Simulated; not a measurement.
`C[SiH2]C(O)O`, relaxed with RKS PBE-D4/def2-SVP from a rough embedded geometry. The force threshold is 0.03 eV/Å; the program also tests the step.

Total charge 0; spin multiplicity 1.

Start:

```xyz
13

C     0.425   -1.564   -1.028
Si   -0.613   -0.691    0.150
C     0.230    0.965    0.605
O    -0.546    1.760    1.598
O     0.419    1.900   -0.473
H    -0.014   -2.587   -1.335
H     0.584   -1.033   -1.966
H     1.395   -1.831   -0.632
H    -0.848   -1.550    1.397
H    -1.951   -0.442   -0.462
H     1.187    0.710    1.038
H     0.163    2.353    1.966
H    -0.432    2.010   -0.859
```

(1) How much energy does the relaxation release, and in how many steps? (Estimate.)

(2) Which bonds change most? (An estimate is asked.)

(3) Give the relaxed structure. (An estimate is asked.)

Answers

(1) The program gave: 49.02 kJ/mol, in 5 steps.

(2) The calculation gave: C1–Si2 from 1.796 to 1.888 Å; C3–O4 from 1.489 to 1.410 Å; C1–H6 from 1.154 to 1.108 Å; O5–H13 from 0.940 to 0.979 Å.

(3) Computed: 
```xyz
13

C     0.438   -1.610   -1.060
Si   -0.610   -0.690    0.213
C     0.262    0.974    0.645
O    -0.513    1.615    1.634
O     0.430    1.771   -0.523
H    -0.093   -2.497   -1.459
H     0.679   -0.931   -1.904
H     1.392   -1.955   -0.614
H    -0.847   -1.525    1.444
H    -1.942   -0.309   -0.388
H     1.310    0.791    0.991
H    -0.037    2.429    1.893
H    -0.470    1.937   -0.871
```
